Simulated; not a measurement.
Reactions of BrF₂HSi (`F[SiH](F)Br`).

Gas-phase electronic energies from the program, PBE0-D4/def2-TZVP geometries. CBS: MP2 limit from def2 TZ/QZ plus the TZ coupled-cluster correction, frozen cores. This one scheme is used for every species. For Br, Ge, Se outer-core shells are correlated without core-valence functions, which leaves a few kJ/mol of doubt a bond. Scalar relativity is left out up to krypton. One conformer a species, not always the lowest. Close contacts that the SMILES don't draw, and that count in the energies: O···Al 2.06 Å in `C[CH]([AlH2])OC=O`.

(1) Order these by ΔE at CCSD(T)/CBS, lowest first. (Best estimate.)
A. `F[SiH](F)Br` + `NCC(F)F` → `N[SiH](F)F` + `FC(F)CBr`
B. `F[SiH](F)Br` + `C[CH]([AlH2])OC=O` → `O=CO[SiH](F)Br` + `C[CH](F)[AlH2]`
C. `F[SiH](F)Br` + `O=C([SiH3])C=[Se]` → `O=C([SiH3])[SiH](F)F` + `[Se]=CBr`
D. `F[SiH](F)Br` + `C=C=CCC` → `CC[SiH](F)Br` + `C=C=CF`
E. `F[SiH](F)Br` + `CCC(C)S` → `CC[SiH](F)Br` + `CC(F)S`
F. `F[SiH](F)Br` + `N=C(N)F` → `N[SiH](F)Br` + `N=C(F)F`
G. `F[SiH](F)Br` + `[F][Ge]1([Cl])[CH]=[CH]1` → `F[Si](F)(F)Br` + `[Cl][GeH]1[CH]=[CH]1`
H. `F[SiH](F)Br` + `BN` → `BN[SiH](F)F` + HBr

Largest T1 diagnostic: 0.015, for `O=C([SiH3])C=[Se]`.

Answers

(1) G (-107.4 kJ/mol), A (+15.9 kJ/mol), H (+31.5 kJ/mol), B (+80.4 kJ/mol), F (+126.9 kJ/mol), C (+172.7 kJ/mol), E (+184.1 kJ/mol), D (+213.4 kJ/mol).

Wall times of runs on species here (2 to 15 atoms): PBE0-D4/def2-TZVP relaxation (24 runs), 2.5 to 93 s each on 2 to 4 threads, plus one NVIDIA H100 GPU for one of the runs; PBE0-D4/def2-TZVP vibrational analysis (18 runs), 3.5 s to 4.3 min each on 2 to 4 threads. They ran on various AMD EPYC, Arm Neoverse and Intel Xeon processors (where recorded). Some hosts and some GPUs were shared, and the program was a development build.
